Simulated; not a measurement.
The numbers below are computed, except where a source is named.
All-electron atom: Lr2+ in [Rn] 5f14 7s1. Level of theory: Dirac Kohn-Sham, Wu-Cohen GGA, spin-unpolarised, spherical densities, finite nucleus; Fermi nuclear charge, rms radius 5.95 fm (estimated from 0.836 A^(1/3) + 0.57 fm) (a radial shooting solver on a logarithmic mesh with Libxc functionals).

Spin-orbit splittings of the eigenvalues, e(l+1/2) - e(l-1/2), with zeta = 2 splitting/(2l+1) and mean radii in bohr:

shell,occ.,splitting (eV),zeta (eV),<r> j=l-1/2,<r> j=l+1/2
2p,6,6830,4554,0.03733,0.04918
3p,6,1619,1080,0.1149,0.1361
3d,10,303.5,121.4,0.1165,0.1225
4p,6,445.4,296.9,0.2620,0.3018
4d,10,77.61,31.04,0.2947,0.3059
4f,14,21.93,6.267,0.2873,0.2926
5p,6,118.5,78.97,0.5499,0.6329
5d,10,17.33,6.932,0.6868,0.7147
5f,14,2.662,0.7605,0.9728,1.006
6p,6,18.57,12.38,1.299,1.573
6d,0,1.082,0.4327,2.327,2.465
7p,0,2.183,1.456,3.552,4.155

Run time: the calculation behind this needed 0.2 s (wall time) on one thread (processor not recorded).
